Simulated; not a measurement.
The same redistribution along the group C, Si, Ge, Sn.

Calculated with an electronic-structure code (gas phase, PBE0-D4/def2-TZVP geometries, no zero-point term in ΔE). CCSD(T)/CBS is the MP2 limit (def2-TZVPP, def2-QZVPP) plus CCSD(T) − MP2 in def2-TZVPP, frozen cores. This one scheme is used for every species. DFT in def2-TZVPP. Elements past krypton have def2 core potentials. For Ge, Mg, Sn outer-core shells are correlated without core-valence functions, which leaves a few kJ/mol of doubt a bond. Scalar relativity is left out up to krypton. One conformer a species, not always the lowest.

```tsv
reaction	r2SCAN-D4 (eV)	HF/CBS(def2) (eV)	CCSD(T)/CBS(def2) (eV)
`OC(O)(Cl)Cl` + `[NH2][MgH]` → `OC(Cl)Cl` + `[NH2][Mg][OH]`	-1.76	-1.83	-1.88
`O[Si](O)(Cl)Cl` + `[NH2][MgH]` → `O[SiH](Cl)Cl` + `[NH2][Mg][OH]`	-0.06	-0.01	-0.14
`[OH][Ge]([OH])([Cl])[Cl]` + `[NH2][MgH]` → `[OH][GeH]([Cl])[Cl]` + `[NH2][Mg][OH]`	-0.83	-0.80	-0.89
`[OH][Sn]([OH])([Cl])[Cl]` + `[NH2][MgH]` → `[OH][SnH]([Cl])[Cl]` + `[NH2][Mg][OH]`	-1.03	-1.05	-1.05
```

Largest T1 diagnostic: 0.013, for `[OH][Sn]([OH])([Cl])[Cl]`.

Wall times of runs on species here (5 to 7 atoms): PBE0-D4/def2-TZVPP single point (10 runs), 0.6 to 8.5 s each; PBE0-D4/def2-TZVP vibrational analysis (8 runs), 16 s to 2.6 min each. They ran on 2 to 4 threads of various Arm Neoverse and Intel Xeon processors (where recorded). Some hosts were shared with other jobs. The program was a development build.
